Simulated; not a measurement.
Nudged elastic band run: FH$_{4}$MgOSi, charge +1

input.yaml

```yaml
crystal:
  periodic: [false, false, false]
  atoms:
    - { symbol: O, position_ang: [-0.855011, 0.10508, -0.363605] }
    - { symbol: Si, position_ang: [0.457051, 0.605691, 0.863628] }
    - { symbol: Mg, position_ang: [1.674403, -1.484505, -0.103235] }
    - { symbol: F, position_ang: [0.339457, -1.790324, -1.331379] }
    - { symbol: H, position_ang: [-1.590426, 0.652048, -0.715829] }
    - { symbol: H, position_ang: [-0.559308, -0.71687, -0.959919] }
    - { symbol: H, position_ang: [0.812609, 1.998655, 0.444672] }
    - { symbol: H, position_ang: [-0.278785, 0.630224, 2.165657] }
total_charge: 1
basis:
  gaussian: { orbitals: def2-SVP }
hamiltonian:
  xc: blyp
  dispersion: d4
neb:
  order_check: false
  images: 5
  f_tol: 0.03
  max_iterations: 60
  initial_path: idpp
  final_atoms:
    - { symbol: O, position_ang: [-0.77982797, 0.20025988, -0.47380303] }
    - { symbol: Si, position_ang: [0.47519504, 0.62986159, 0.83567862] }
    - { symbol: Mg, position_ang: [1.70561498, -1.44345338, -0.15054047] }
    - { symbol: F, position_ang: [0.33292483, -1.79915854, -1.32210745] }
    - { symbol: H, position_ang: [-0.5355639, -0.68731008, -0.99402382] }
    - { symbol: H, position_ang: [-1.71609559, 0.49109666, -0.52952764] }
    - { symbol: H, position_ang: [0.82757268, 2.05007963, 0.52541681] }
    - { symbol: H, position_ang: [-0.30983007, 0.55862324, 2.10889696] }
```

Launched with:

```bash
$ dft run input.yaml --threads 1 --pin off --max-ram 2048MiB --backend cpu --events-out ev --progress --plain --runs-dir out
```

Output, in part (warnings, iteration lines, the closing report on the highest movable image, with atoms numbered from 0):

```
NEB end point (image 0): max|allowed force component| = 4.011e-3 eV/Å (the criterion of neb.relax_end_points is 1.000e-2)
NEB end point (image 6): max|allowed force component| = 1.192e-2 eV/Å (the criterion of neb.relax_end_points is 1.000e-2)
NEB iter   1: max|band force component| = 1.707e0 eV/Å  barrier→ = 0.7645 eV  barrier← = 0.7644 eV  Δτ_max = 0.1929 Å  (198 SCF iters)
NEB iter   2: max|band force component| = 6.944e-1 eV/Å  barrier→ = 0.4238 eV  barrier← = 0.4238 eV  Δτ_max = 0.1130 Å  (175 SCF iters)
NEB iter   3: max|band force component| = 3.076e-1 eV/Å  barrier→ = 0.4044 eV  barrier← = 0.4043 eV  CI = image 3  Δτ_max = 0.0849 Å  (149 SCF iters)
NEB iter   4: max|band force component| = 3.537e-1 eV/Å  barrier→ = 0.3875 eV  barrier← = 0.3875 eV  CI = image 3  Δτ_max = 0.0428 Å  (147 SCF iters)
NEB iter   5: max|band force component| = 2.023e-1 eV/Å  barrier→ = 0.3821 eV  barrier← = 0.3821 eV  CI = image 3  Δτ_max = 0.0429 Å  (149 SCF iters)
NEB iter   6: max|band force component| = 9.482e-2 eV/Å  barrier→ = 0.3795 eV  barrier← = 0.3795 eV  CI = image 3  Δτ_max = 0.0858 Å  (149 SCF iters)
NEB iter   7: max|band force component| = 2.918e-2 eV/Å  barrier→ = 0.3765 eV  barrier← = 0.3765 eV  CI = image 3  Δτ_max = 0.1422 Å  (148 SCF iters)
NEB iter   8: max|band force component| = 2.205e-1 eV/Å  barrier→ = 0.3727 eV  barrier← = 0.3727 eV  CI = image 3  Δτ_max = 0.0712 Å  (29 SCF iters)
NEB iter   9: max|band force component| = 8.637e-2 eV/Å  barrier→ = 0.3703 eV  barrier← = 0.3703 eV  CI = image 3  Δτ_max = 0.1419 Å  (146 SCF iters)
NEB iter  10: max|band force component| = 7.668e-2 eV/Å  barrier→ = 0.3655 eV  barrier← = 0.3655 eV  CI = image 3  Δτ_max = 0.1422 Å  (146 SCF iters)
NEB iter  11: max|band force component| = 6.580e-2 eV/Å  barrier→ = 0.3585 eV  barrier← = 0.3585 eV  CI = image 3  Δτ_max = 0.1419 Å  (146 SCF iters)
NEB iter  12: max|band force component| = 8.890e-2 eV/Å  barrier→ = 0.3509 eV  barrier← = 0.3509 eV  CI = image 3  Δτ_max = 0.0712 Å  (144 SCF iters)
NEB iter  13: max|band force component| = 1.857e-1 eV/Å  barrier→ = 0.3465 eV  barrier← = 0.3465 eV  CI = image 3  Δτ_max = 0.0356 Å  (146 SCF iters)
NEB iter  14: max|band force component| = 1.896e-1 eV/Å  barrier→ = 0.3442 eV  barrier← = 0.3442 eV  CI = image 3  Δτ_max = 0.0178 Å  (145 SCF iters)
NEB iter  15: max|band force component| = 4.847e-2 eV/Å  barrier→ = 0.3436 eV  barrier← = 0.3436 eV  CI = image 4  Δτ_max = 0.0356 Å  (153 SCF iters)
NEB iter  16: max|band force component| = 4.376e-2 eV/Å  barrier→ = 0.3445 eV  barrier← = 0.3444 eV  CI = image 4  Δτ_max = 0.0356 Å  (147 SCF iters)
NEB iter  17: max|band force component| = 4.272e-2 eV/Å  barrier→ = 0.3448 eV  barrier← = 0.3448 eV  CI = image 4  Δτ_max = 0.0356 Å  (148 SCF iters)
NEB iter  18: max|band force component| = 4.307e-2 eV/Å  barrier→ = 0.3448 eV  barrier← = 0.3448 eV  CI = image 4  Δτ_max = 0.0356 Å  (147 SCF iters)
NEB iter  19: max|band force component| = 4.514e-2 eV/Å  barrier→ = 0.3443 eV  barrier← = 0.3443 eV  CI = image 4  Δτ_max = 0.0711 Å  (149 SCF iters)
NEB iter  20: max|band force component| = 4.967e-2 eV/Å  barrier→ = 0.3434 eV  barrier← = 0.3434 eV  CI = image 4  Δτ_max = 0.1419 Å  (144 SCF iters)
NEB iter  21: max|band force component| = 6.003e-2 eV/Å  barrier→ = 0.3417 eV  barrier← = 0.3417 eV  CI = image 4  Δτ_max = 0.0711 Å  (142 SCF iters)
NEB iter  22: max|band force component| = 7.592e-2 eV/Å  barrier→ = 0.3401 eV  barrier← = 0.3401 eV  CI = image 4  Δτ_max = 0.0356 Å  (147 SCF iters)
NEB iter  23: max|band force component| = 7.498e-2 eV/Å  barrier→ = 0.3388 eV  barrier← = 0.3388 eV  CI = image 4  Δτ_max = 0.0356 Å  (146 SCF iters)
NEB iter  24: max|band force component| = 5.775e-2 eV/Å  barrier→ = 0.3377 eV  barrier← = 0.3377 eV  CI = image 4  Δτ_max = 0.0355 Å  (145 SCF iters)
NEB iter  25: max|band force component| = 5.940e-2 eV/Å  barrier→ = 0.3364 eV  barrier← = 0.3364 eV  CI = image 4  Δτ_max = 0.0356 Å  (145 SCF iters)
NEB iter  26: max|band force component| = 6.526e-2 eV/Å  barrier→ = 0.3350 eV  barrier← = 0.3350 eV  CI = image 4  Δτ_max = 0.0710 Å  (146 SCF iters)
NEB iter  27: max|band force component| = 7.478e-2 eV/Å  barrier→ = 0.3323 eV  barrier← = 0.3323 eV  CI = image 4  Δτ_max = 0.0710 Å  (144 SCF iters)
NEB iter  28: max|band force component| = 8.376e-2 eV/Å  barrier→ = 0.3297 eV  barrier← = 0.3296 eV  CI = image 4  Δτ_max = 0.0710 Å  (144 SCF iters)
NEB iter  29: max|band force component| = 8.491e-2 eV/Å  barrier→ = 0.3271 eV  barrier← = 0.3270 eV  CI = image 4  Δτ_max = 0.0709 Å  (143 SCF iters)
NEB iter  30: max|band force component| = 9.698e-2 eV/Å  barrier→ = 0.3244 eV  barrier← = 0.3244 eV  CI = image 4  Δτ_max = 0.0355 Å  (144 SCF iters)
NEB iter  31: max|band force component| = 9.894e-2 eV/Å  barrier→ = 0.3231 eV  barrier← = 0.3231 eV  CI = image 4  Δτ_max = 0.0355 Å  (143 SCF iters)
NEB iter  32: max|band force component| = 9.841e-2 eV/Å  barrier→ = 0.3218 eV  barrier← = 0.3218 eV  CI = image 4  Δτ_max = 0.0709 Å  (144 SCF iters)
NEB iter  33: max|band force component| = 9.764e-2 eV/Å  barrier→ = 0.3192 eV  barrier← = 0.3192 eV  CI = image 4  Δτ_max = 0.1412 Å  (140 SCF iters)
NEB iter  34: max|band force component| = 1.054e-1 eV/Å  barrier→ = 0.3151 eV  barrier← = 0.3151 eV  CI = image 4  Δτ_max = 0.0712 Å  (146 SCF iters)
NEB iter  35: max|band force component| = 9.787e-2 eV/Å  barrier→ = 0.3128 eV  barrier← = 0.3128 eV  CI = image 4  Δτ_max = 0.0708 Å  (143 SCF iters)
NEB iter  36: max|band force component| = 1.020e-1 eV/Å  barrier→ = 0.3126 eV  barrier← = 0.3126 eV  CI = image 4  Δτ_max = 0.0356 Å  (144 SCF iters)
NEB iter  37: max|band force component| = 6.969e-2 eV/Å  barrier→ = 0.3114 eV  barrier← = 0.3114 eV  CI = image 4  Δτ_max = 0.0356 Å  (142 SCF iters)
NEB iter  38: max|band force component| = 2.289e0 eV/Å  barrier→ = 0.3112 eV  barrier← = 0.3112 eV  CI = image 1  Δτ_max = 0.0355 Å  (142 SCF iters)
NEB iter  39: max|band force component| = 2.584e-1 eV/Å  barrier→ = 0.3163 eV  barrier← = 0.3163 eV  CI = image 4  Δτ_max = 0.0709 Å  (142 SCF iters)
NEB iter  40: max|band force component| = 3.542e-2 eV/Å  barrier→ = 0.3109 eV  barrier← = 0.3109 eV  CI = image 4  Δτ_max = 0.1371 Å  (142 SCF iters)
NEB iter  41: max|band force component| = 2.918e-2 eV/Å  barrier→ = 0.3108 eV  barrier← = 0.3108 eV  CI = image 4  Δτ_max = 0.0000 Å  (289 SCF iters)
Total energy: -18137.29445786 eV, -666.5332774266 hartree
Atom 0 at    -1.140001     0.023985    -0.111438 Å, force    -0.010838    -0.003587     0.006691 eV/Å
Atom 1 at     0.470452     0.466162     0.868789 Å, force     0.002033    -0.000564    -0.001602 eV/Å
Atom 2 at     2.029708    -0.948533    -0.674870 Å, force     0.000700     0.000030     0.004798 eV/Å
Atom 3 at     1.435108    -1.647431    -2.182970 Å, force    -0.001864     0.000553    -0.004300 eV/Å
Atom 4 at    -1.133283    -0.215747    -1.066490 Å, force     0.009627     0.000335    -0.009053 eV/Å
Atom 5 at    -2.038173     0.337307     0.143011 Å, force     0.001069     0.000558     0.005682 eV/Å
Atom 6 at     0.399284     1.963049     0.813548 Å, force     0.001087     0.000884    -0.001384 eV/Å
Atom 7 at    -0.023106     0.021206     2.210410 Å, force    -0.001814     0.001791    -0.000832 eV/Å
Dipole moment:    -0.138218     0.436418     0.674285 e Å
```

The forces met the threshold. The band force fell under the threshold earlier too, but the program's further tests of the path sent the band on. The profile has 2 maxima (images 1, 4) with wells between them (image 2): this band takes more than one step, which may be the mechanism or a detour left from its start path. A vibrational analysis at the climbing image gives one clearly imaginary mode, 83i cm⁻¹: a first-order saddle point. Limits of this set-up: the dipole of an ion depends on the origin.

Final band (atoms are numbered from 1 in the order of the input):

| image | path coordinate (Å) | energy (eV) | dihedral H6–O1–Si2–H8 (°) |
| --- | --- | --- | --- |
| 0 | 0.00 | 0.00 | -128 |
| 1 | 1.54 | 0.31 | -91 |
| 2 | 3.07 | 0.22 | -56 |
| 3 | 4.61 | 0.22 | 29 |
| 4 | 6.15 | 0.31 | 53 |
| 5 | 6.87 | 0.22 | 55 |
| 6 | 7.59 | 0.00 | 41 |

Run time: 9 min on 1 thread of Arm Neoverse V1 (shared host), peak memory 0.26 GiB.
